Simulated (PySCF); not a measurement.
All values below come from PySCF 2.14.0 with PBE-D3(BJ)/def2-TZVP // PBE-D3(BJ)/def2-SVP. Gas-phase values, no solvent. One relaxed conformer stands for a flexible species; it need not be the lowest. 

Reference species: [Zn(N(CH3)2)(H)] (neutral, multiplicity 1).

The charge on the central atom (Mulliken) is 0.04 e and the mean distance from the central atom to its bonded neighbours comes out as 1.675 Å. The HOMO–LUMO gap is 3.43 eV. The coordination number is 2.

Changed species: [Zn(N(CH3)2)2] (0 of 2 N(CH3)2 replaced by H; the reference has 1 of 2 N(CH3)2 replaced by H).

What does the change do to the charge on the central atom (Mulliken), mean distance from the central atom to its bonded neighbours, HOMO–LUMO gap and coordination number?

the charge on the central atom (Mulliken) stays essentially unchanged; the mean distance from the central atom to its bonded neighbours rises by 0.138 Å, to 1.813 Å; the HOMO–LUMO gap falls by 0.03 eV, to 3.40 eV; the coordination number hardly moves.
